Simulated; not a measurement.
Values are calculated unless marked as measured or tabulated.
Isoelectronic series with 84 electrons, all held in the configuration [Hg] 6p4, which need not be the ground one along the series. Code: a radial shooting solver on a logarithmic mesh with Libxc functionals. Model: scalar-relativistic Kohn-Sham, PBEsol, spin-polarised, spherical densities, point nucleus; open shells are filled with parallel spins first (spin-orbit coupling, left out, can overturn this in heavy ions). Total energies (hartree) and orbital eigenvalues (eV):

ion   E (hartree)    6p down      6p up
Po    -22186.9202    -4.9422    -6.1241
At+   -22861.6302   -13.7217   -15.0792
Rn2+  -23549.3872   -24.1490   -25.6529
Fr3+  -24250.3237   -35.9616   -37.5950
Ra4+  -24964.5880   -49.0206   -50.7725
Ac5+  -25692.3407   -63.2397   -65.1023
Th6+  -26433.7543   -78.5599   -80.5276
Pa7+  -27189.0121   -94.9389   -97.0071
U8+   -27958.3089  -112.3447  -114.5100

Timing: 9 timed runs behind this took 0.36 to 0.38 s of wall time each (median 0.37 s), on one thread (processor not recorded).
